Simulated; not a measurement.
Program: an electronic-structure code.

The input (input.yaml):

```yaml
crystal:
  periodic: [false, false, false]
  atoms:
    - { symbol: Ge, position_ang: [-0.521012, -0.220847, -0.026391] }
    - { symbol: H, position_ang: [-0.909198, 0.251645, 1.369891] }
    - { symbol: O, position_ang: [1.213337, 0.200025, -0.19511] }
    - { symbol: H, position_ang: [1.435429, 0.436583, -1.106851] }
    - { symbol: O, position_ang: [-1.395659, 0.724908, -1.256715] }
    - { symbol: H, position_ang: [-1.762451, 0.169422, -1.957238] }
    - { symbol: H, position_ang: [-0.723205, -1.722145, -0.303829] }
    - { symbol: O, position_ang: [1.930082, 1.764549, 2.079491] }
    - { symbol: H, position_ang: [1.833638, 1.265936, 1.248389] }
    - { symbol: H, position_ang: [2.695738, 1.359724, 2.505966] }
basis:
  gaussian: { orbitals: def2-mTZVP }
hamiltonian:
  xc: r2scan
  dispersion: d4
neb:
  order_check: false
  images: 5
  f_tol: 0.05
  max_iterations: 8
  final_atoms:
    - { symbol: Ge, position_ang: [0.42564683, -0.03332811, -0.25157056] }
    - { symbol: H, position_ang: [-0.61568081, 0.61109544, 3.52245026] }
    - { symbol: O, position_ang: [1.05427886, -0.19564419, -1.90873758] }
    - { symbol: H, position_ang: [2.0206938, -0.22360791, -1.93358392] }
    - { symbol: O, position_ang: [-1.10545568, 0.81957938, -0.48529486] }
    - { symbol: H, position_ang: [-1.20226091, 1.08971538, -1.40996238] }
    - { symbol: H, position_ang: [0.22873229, -1.35388025, 0.48235754] }
    - { symbol: O, position_ang: [1.53565466, 0.91682218, 0.75639712] }
    - { symbol: H, position_ang: [1.50951984, 1.85840265, 0.53208319] }
    - { symbol: H, position_ang: [-0.05442987, 0.74064543, 3.05346419] }
  initial_path: idpp
  relax_end_points: true
```

Launched with:

```bash
$ dft run input.yaml --threads 4 --pin off --max-ram 5120MiB --backend cpu --events-out ev --progress --plain --runs-dir out
```

Task: What does the program answer?

Result: The input was rejected before any iteration.

```
Error: invalid value for `basis.gaussian`: such a run doesn't read neb.relax_end_points; remove what it names
```

Run time: the r2SCAN-D4/def2-mTZVP path search behind this (10 atoms in its input) lasted 0.02 s of wall time on 4 threads of Arm Neoverse V2. The host was shared, so the time is rough. The program was a development build.
